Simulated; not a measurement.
Species: Cm IV. Configuration: [Rn] 5f7. Method: scalar-relativistic Kohn-Sham, SCAN, spin-unpolarised, spherical densities, finite nucleus; meta-GGA in the generalised Kohn-Sham scheme; Fermi nuclear charge, rms radius 5.8153 fm; computed with a radial shooting solver on a logarithmic mesh with Libxc functionals.

Local quantities along the radius. ELF = 1/(1 + alpha^2) is the electron localisation function; alpha = (tau - tau_W)/tau_unif compares the Pauli kinetic energy density with that of the uniform gas; r v_xc is r times the local exchange-correlation potential (hartree bohr, multiplicative part alone); 4 pi r^2 rho is in e/bohr; s = |grad rho|/(2 (3 pi^2)^(1/3) rho^(4/3)) is the reduced gradient. tau is taken from the large components.

r (bohr),ELF,alpha,r v_xc,4 pi r^2 rho,s
0.0009345,1.000,0.01974,-0.1824,25.42,0.9719
0.001256,0.999,0.02318,-0.2152,36.52,0.8517
0.001676,0.999,0.02818,-0.2547,50.83,0.7662
0.002253,0.999,0.03627,-0.3032,69.30,0.7069
0.003005,0.998,0.04940,-0.3581,90.23,0.6743
0.00404,0.995,0.07372,-0.4217,112.4,0.6653
0.005432,0.985,0.1221,-0.4921,131.0,0.6805
0.007245,0.952,0.2238,-0.5735,140.3,0.7151
0.00974,0.823,0.4637,-0.7132,137.5,0.7518
0.01299,0.532,0.9381,-0.4398,127.2,0.7224
0.01747,0.338,1.399,-0.6648,123.6,0.5315
0.0233,0.440,1.128,-0.5144,142.2,0.3178
0.03132,0.685,0.6779,-1.011,177.2,0.2970
0.04211,0.733,0.6042,-1.150,190.4,0.4069
0.05616,0.499,1.003,-0.9007,165.4,0.4730
0.07551,0.363,1.323,-1.089,153.0,0.2794
0.1007,0.629,0.7678,-1.547,180.9,0.2195
0.1354,0.655,0.7258,-1.512,168.2,0.4011
0.1806,0.323,1.449,-1.356,119.3,0.3641
0.2428,0.566,0.8762,-1.743,130.6,0.1587
0.3264,0.699,0.6567,-1.909,119.8,0.3860
0.4354,0.357,1.342,-1.602,62.62,0.5376
0.5854,0.484,1.033,-1.332,45.52,0.2772
0.7807,0.615,0.7919,-1.472,36.90,0.4313
1.05,0.410,1.199,-1.452,21.12,0.5178
1.4,0.505,0.9895,-1.213,12.85,0.5467
1.882,0.544,0.9148,-0.9355,6.087,0.9106
2.531,0.238,1.789,-0.4584,1.523,1.927
3.375,0.018,7.489,-0.3563,0.1740,4.979
4.538,0.000,73.39,-0.1358,0.007016,17.37

On this mesh the ELF has minima near r = 0.017, 0.076, 0.18, 0.50, 1.0 bohr, which separate the shells, and maxima near 0.036 (0.74), 0.12 (0.70), 0.28 (0.70), 0.68 (0.64), 1.6 (0.57).

The calculation behind this took 0.16 s of wall time on one thread (processor not recorded).
